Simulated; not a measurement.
Isolated molecules relaxed with PBE0-D4/def2-TZVP; ΔE leaves out vibrations. CCSD(T)/CBS adds triple-zeta CCSD(T) − MP2 to the extrapolated MP2 energy (def2 sets, frozen cores). This one scheme is used for every species. DFT in def2-TZVPP. Elements past krypton have def2 core potentials. For I outer-core shells are correlated without core-valence functions, which leaves a few kJ/mol of doubt a bond. One conformer a species, not always the lowest.

Reaction (hydrogenolysis of the Si–O bond): `C=C[SiH](O)I` + H₂ → `C=C[SiH2]I` + H₂O

| level | ΔE (kJ/mol) |
| --- | --- |
| B2PLYP | 80.2 |
| PBE | 72.5 |
| r2SCAN | 86.0 |
| r2SCAN0 | 82.0 |
| BHLYP | 76.6 |
| LC-ωPBE | 74.2 |
| CCSD/def2-TZVPP | 75.6 |
| HF/CBS(def2) | 71.6 |

Task: What does CCSD(T)/CBS give? (Estimate.)

Result: the program gave: +78.5 kJ/mol. The listed levels differ from it by 1.7, -6.0, 7.5, 3.5, -1.9, -4.3, -2.9, -6.9 kJ/mol.

Task: What do rigid-rotor, harmonic-oscillator terms from PBE0-D4/def2-TZVP frequencies (298.15 K, 1 bar) make of the CCSD(T)/CBS value? (Estimate.)

Result: Computed: ΔZPE = +13.5 kJ/mol, ΔH = +89.6 kJ/mol, ΔS = 29 J/(mol·K), ΔG = +80.9 kJ/mol.

Largest T1 diagnostic among the species: 0.010.

In def2-TZVPP, CCSD(T) changes the Hartree–Fock value by +7.0 kJ/mol (the triples alone add +2.9 kJ/mol) and MP2 changes it by +13.8 kJ/mol. Leaving LDA and LC-ωPBE aside and taking each functional with its dispersion term where it has one, the values, not all of them listed here, spread over 12.1 kJ/mol, from HSE06-D4 to r2SCAN-D4. LDA lies +8.5 kJ/mol from PBE without D4.

CCSD(T)/CBS has its own doubt, a few kJ/mol and more with outer-core shells, so smaller differences from it don't rank the levels.

Wall times of runs on species here (2 to 10 atoms): PBE0-D4/def2-TZVPP single point (4 runs), 0.05 to 3 s each on 2 to 4 threads; LC-wPBE/def2-TZVPP single point (2 runs), 2.3 to 2.5 s each on 4 threads; PBE0-D4/def2-TZVP relaxation (4 runs), 0.15 to 45 s each on 2 to 4 threads; CCSD(T)/def2-TZVPP single point (4 runs), 0.1 s to 4.1 min each on 2 to 4 threads. They ran on Arm Neoverse V1 or Arm Neoverse V2 (where recorded). Some hosts were shared, so the times are rough. The program was a development build.
